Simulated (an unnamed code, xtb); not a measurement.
# C5H4BrF: which of two isomers lies lower

Structure X is `F[C@@H]1C=CC=C1Br`, a singlet and structure Y is `FC1=C/C(=C/Br)C1`, a singlet. Both are isolated molecules in the gas phase, relaxed with B3LYP/def2-SVP.

X (Å):

```xyz
11

C    -1.1716   -2.1133   -0.1001
C    -0.9041   -1.3528   -1.3800
C    -0.3034   -0.1864   -1.0747
C    -0.0428   -0.1134    0.3806
C    -0.4931   -1.2488    0.9486
Br   -0.4198   -1.7560    2.7527
F    -0.7579   -3.4235   -0.1081
H    -2.2633   -2.1053    0.1012
H    -1.2201   -1.7076   -2.3610
H    -0.0383    0.6065   -1.7766
H     0.4342    0.7224    0.8925
```

Y (Å):

```yaml
atoms:
  - { symbol: C, position_ang: [-1.5531, -0.4894, 0.9560] }
  - { symbol: C, position_ang: [-1.9951, -1.2830, -0.0429] }
  - { symbol: C, position_ang: [-0.6150, -1.4391, -0.5402] }
  - { symbol: C, position_ang: [-0.0434, -2.0921, -1.5541] }
  - { symbol: C, position_ang: [-0.0865, -0.5365, 0.5905] }
  - { symbol: Br, position_ang: [1.8282, -2.0493, -1.8794] }
  - { symbol: F, position_ang: [-2.1495, 0.1425, 1.9457] }
  - { symbol: H, position_ang: [-2.9649, -1.6613, -0.3632] }
  - { symbol: H, position_ang: [-0.5993, -2.6972, -2.2714] }
  - { symbol: H, position_ang: [0.5815, -1.0336, 1.3128] }
  - { symbol: H, position_ang: [0.3656, 0.4126, 0.2594] }
```

Q: Estimate E(Y) − E(X) at the level CCSD(T)/def2-SVP + ΔMP2/def2-TZVPP.

A: Calculated at CCSD(T)/def2-SVP + ΔMP2/def2-TZVPP: E(Y) − E(X) = +0.865 eV, so structure X lies lower.

The same difference at several levels:

| level | geometry | E(Y) − E(X) (eV) | departure from the last row (eV) | job, with rough time for the two |
| --- | --- | --- | --- | --- |
| GFN2-xTB | GFN2-xTB | +0.721 | −0.144 | optimisation |
| HF/STO-3G | GFN2-xTB | +0.892 | +0.027 | single point, 0.38 s |
| r2SCAN-D4/def2-SVP | GFN2-xTB | +0.701 | −0.164 | single point, 3.4 s |
| B3LYP/def2-SVP | B3LYP/def2-SVP | +0.688 | −0.177 | optimisation, 27 s |
| HF/def2-SVP | B3LYP/def2-SVP | +0.858 | −0.008 | part of the CCSD(T) run |
| MP2/def2-SVP | B3LYP/def2-SVP | +0.841 | −0.024 | part of the CCSD(T) run |
| CCSD(T)/def2-SVP | B3LYP/def2-SVP | +0.835 | −0.030 | single point |
| CCSD(T)/def2-SVP + ΔMP2/def2-TZVPP | B3LYP/def2-SVP | +0.865 |  | single point, 66 s |

As drawn, both hold the same kinds of bond in the same numbers. Structure X has a 5-membered ring, Y a 4-membered ring.

None of the levels shown reverses the order. The largest departure from CCSD(T)/def2-SVP + ΔMP2/def2-TZVPP is that of B3LYP/def2-SVP, 0.177 eV. The last row adds to CCSD(T) the change of the MP2 difference between the two basis sets, here +0.030 eV.

With thermal terms from frequencies at re-optimised GFN2-xTB minima (ideal gas, soft modes damped towards free rotors, one conformer each, 298.15 K, 1 atm): on the last row, ΔE + ΔZPE = +0.849, ΔH = +0.860, ΔG = +0.829 eV.

The correlated steps freeze 15 core orbitals; the filled d shell of Br is correlated, in a basis made for valence electrons. Mirror images aren't counted in ΔG. Codes used: unnamed code, xtb 6.7.1; the last row on 4 threads of Arm Neoverse V2 on a shared host.
